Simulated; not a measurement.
Reactions of CH3BrFInO (`C[O][In]([F])[Br]`).

Computed with an electronic-structure code on PBE0-D4/def2-TZVP structures; ΔE is electronic, products minus reactants. CCSD(T)/CBS is the MP2 limit (def2-TZVPP, def2-QZVPP) plus CCSD(T) − MP2 in def2-TZVPP, frozen cores. This one scheme is used for every species. def2 core potentials past Kr. For Br, In outer-core shells are correlated without core-valence functions, which leaves a few kJ/mol of doubt a bond. Scalar relativity is left out up to krypton. Each species was taken in one conformer, which may not be the lowest.

(1) Order these by ΔE at CCSD(T)/CBS, lowest first. (Best estimate.)
A. `C[O][In]([F])[Br]` + H₂O → `C[O][In]([OH])[F]` + HBr
B. `C[O][In]([F])[Br]` + H–F → `C[O][In]([F])[F]` + HBr
C. `C[O][In]([F])[Br]` + `OCN[SiH3]` → `CN([SiH3])CO` + `[OH][In]([F])[Br]`
D. `C[O][In]([F])[Br]` + H–F → `[F][In]([F])[Br]` + CH₃OH
E. `C[O][In]([F])[Br]` + H₂O → `C[O][In]([OH])[Br]` + H–F
F. `C[O][In]([F])[Br]` + `OC1=CCC1` → `C[O][In]([OH])[Br]` + `FC1=CCC1`
G. `C[O][In]([F])[Br]` + CH₄ → `C[O][In]([CH3])[F]` + HBr
H. `C[O][In]([F])[Br]` + H₂S → `[F][In]([SH])[Br]` + CH₃OH

Largest T1 diagnostic: 0.017, for `C[O][In]([F])[F]`.

Results:

(1) H (-71.7 kJ/mol), C (-32.3 kJ/mol), D (-20.5 kJ/mol), E (+22.7 kJ/mol), F (+34.4 kJ/mol), B (+90.2 kJ/mol), A (+111.0 kJ/mol), G (+127.8 kJ/mol).

Wall times of runs on species here (2 to 14 atoms): PBE0-D4/def2-TZVPP single point (18 runs), 0.15 to 6 s each; PBE0-D4/def2-TZVP vibrational analysis (17 runs), 0.8 s to 5 min each. They ran on 2 to 4 threads of various AMD EPYC, Arm Neoverse and Intel Xeon processors (where recorded). Some hosts were shared with other jobs. The program was a development build.
